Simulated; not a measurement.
A set of 12 reactions (group exchange), with CCSD(T)/CBS values in kJ/mol:

| reaction | ΔE |
| --- | --- |
| `BC[SiH]1CC1` + `C#CF` → `F[SiH]1CC1` + `BCC#C` | -224.6 |
| `[F][Sn]([F])([Br])[Br]` + CH₄ → `[CH3][Sn]([F])([F])[Br]` + HBr | 87.1 |
| `CC[SiH2]O` + `O[SiH](O)O` → `O[SiH2]C[Si](O)(O)O` + CH₄ | -90.0 |
| `C=N[SiH2][SbH2]` + `CCl` → `ClC[SiH2][SbH2]` + `C=N` | 44.6 |
| `C[B](F)[SnH3]` + `CC` → `CBF` + `C[CH2][SnH3]` | 10.7 |
| `CBI` + `BBC` → `BBCBI` + CH₄ | -22.7 |
| `[CH3][GeH]([F])[Br]` + `FC(F)C(F)(F)F` → `[CH3][Ge]([F])([F])[Br]` + `FC(F)C(F)F` | -104.5 |
| `F[Si]1([SeH])CO1` + CH₄ → `C[Si]1([SeH])CO1` + H–F | 127.9 |
| `BC(C)=O` + `FC[SiH2][SiH3]` → `B[SiH2][SiH2]CF` + `CC=O` | 5.0 |
| `O=COC[SiH2]S` + `[AlH3]` → `[AlH2][SiH2]S` + `COC=O` | -24.4 |
| `OCB[SiH3]` + `FC[SiH3]` → `FC([SiH3])B[SiH3]` + CH₃OH | -21.0 |
| `C[SiH2]CBr` + `BC(O)C(=C)N` → `BC(O)[SiH2]C` + `C=C(N)CBr` | 0.4 |

Gas-phase electronic energies from the program, PBE0-D4/def2-TZVP geometries. CCSD(T)/CBS is the MP2 limit (def2-TZVPP, def2-QZVPP) plus CCSD(T) − MP2 in def2-TZVPP, frozen cores. This one scheme is used for every species. Functionals use def2-TZVPP. B3LYP here is the variant with VWN-RPA as its local correlation; programs differ in this. def2 core potentials past Kr. For Br, Ge, I, Sb, Se, Sn outer-core shells are correlated without core-valence functions, which leaves a few kJ/mol of doubt a bond. Scalar relativity is left out up to krypton. One conformer a species, not always the lowest. Close contacts that the SMILES don't draw, and that count in the energies: O···B 1.75 Å in `BC(C)=O`; F···B 1.84 Å in `B[SiH2][SiH2]CF`.

Give the mean, mean absolute and largest difference (level minus CCSD(T)/CBS, kJ/mol) for: r2SCAN-D4, PBE0-D4, B3LYP-D4, ωB97M-V, PBE, PBE0, MP2/def2-TZVPP, SCS-MP2/def2-TZVPP, CCSD/def2-TZVPP, HF/def2-QZVPP, MP2/def2-QZVPP, SCS-MP2/def2-QZVPP, HF/CBS(def2), MP2/CBS(def2). (Estimate.)

The calculation gave: 
```tsv
level	mean	mean absolute	largest
r2SCAN-D4	2.7	7.0	18.0
PBE0-D4	1.5	6.6	25.1
B3LYP-D4	2.7	4.0	8.7
ωB97M-V	2.7	4.0	10.6
PBE	3.3	8.7	33.6
PBE0	2.9	6.5	20.7
MP2/def2-TZVPP	-0.6	3.1	5.9
SCS-MP2/def2-TZVPP	1.3	4.4	6.5
CCSD/def2-TZVPP	1.0	2.8	-6.5
HF/def2-QZVPP	7.9	15.2	-39.5
MP2/def2-QZVPP	-0.7	3.3	6.3
SCS-MP2/def2-QZVPP	1.1	4.8	-10.4
HF/CBS(def2)	7.9	15.2	-39.8
MP2/CBS(def2)	-0.8	3.8	-6.5
```

The largest T1 diagnostic in the set is 0.017, for `BC(C)=O` (customary mark 0.02).

CCSD(T)/CBS is a level of theory with its own doubt, and the functionals carry their triple-zeta basis error, so these figures describe this set and don't rank the functionals.

Wall-clock times of runs on species here (2 to 15 atoms): PBE0-D4/def2-TZVPP single point (45 runs), 0.15 to 16 s each on 2 to 4 threads, plus one NVIDIA H100 GPU for 2 of the runs; B97M-V/def2-TZVPP single point (32 runs), 0.45 to 16 s each on 2 to 4 threads; MP2/def2-QZVPP single point (34 runs), 5.5 to 67 s each on 2 to 4 threads, plus one NVIDIA H100 GPU for 2 of the runs; PBE0-D4/def2-TZVP vibrational analysis (32 runs), 1.2 s to 4.7 min each on 2 to 4 threads. They ran on various AMD EPYC, Arm Neoverse and Intel Xeon processors (where recorded). Some hosts and some GPUs were shared with other jobs. The program was a development build.
